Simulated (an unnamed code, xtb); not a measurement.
One start, two levels: [ReO(OH)4]+, start shape: pentagonal planar.

```xyz
10

Re     0.2944     0.1324    -0.0027
O      0.1842     1.6693    -1.4135
H      0.4342     2.5467    -1.0841
O     -1.6263     0.9496     0.0817
H     -2.2749     0.5341    -0.5078
O     -0.7824    -0.8994     1.4601
H     -1.2654    -1.6778     1.1411
O      1.5497    -1.3226     0.8169
H      1.5243    -2.1840     0.3717
O      1.9618     0.2517    -0.8634
```
Charge +1, spin multiplicity 1.

With GFN2-xTB in xtb the first stationary point (minimum) lies 165.2 kcal/mol below the start; it rearranges (lost Re1–O2; formed O2–O10), and the centre is square planar; point group Cs.

Problem. What does PBE0-D3(BJ)/def2-TZVP with def2 ECPs, restricted (unnamed code) give from the same start?

Solution. A different structure: the first stationary point (minimum) lies 150.2 kcal/mol below the start; it rearranges (formed O2–O10), and the centre is five-coordinate with largest angles of 142° and 131°, with a short O···O contact of 1.43 Å; point group C1.
Bonds (Å): Re1–O2 2.154, Re1–O4 1.837, Re1–O6 1.809, Re1–O8 1.815, Re1–O10 1.895, O2–H3 0.976, O2–O10 1.432, O4–H5 0.968, O6–H7 0.966, O8–H9 0.969; angles (°): O2–Re1–O4 78.0, O2–Re1–O6 118.9, O2–Re1–O8 129.0, O2–Re1–O10 40.8, O4–Re1–O6 100.5, O4–Re1–O8 131.2, O4–Re1–O10 102.9, O6–Re1–O8 97.9, O6–Re1–O10 142.2, O8–Re1–O10 88.5, Re1–O2–H3 116.9, Re1–O2–O10 59.8, H3–O2–O10 103.3, Re1–O4–H5 120.8 (the first ones only). Spin–orbit coupling is left out, which matters for heavy atoms.
PBE0-D3(BJ): Another start of this set ends 77.6 kcal/mol lower at this level (square pyramidal; C1). Bonds are judged by distance (1.2 times the sum of covalent radii, 1.32 for bridging hydrogen, 1.5 where pieces are held stiffly; atoms across a flat four-ring of two O, N, S or halogen bridges, and doubly bridged s-block atoms, are not joined).
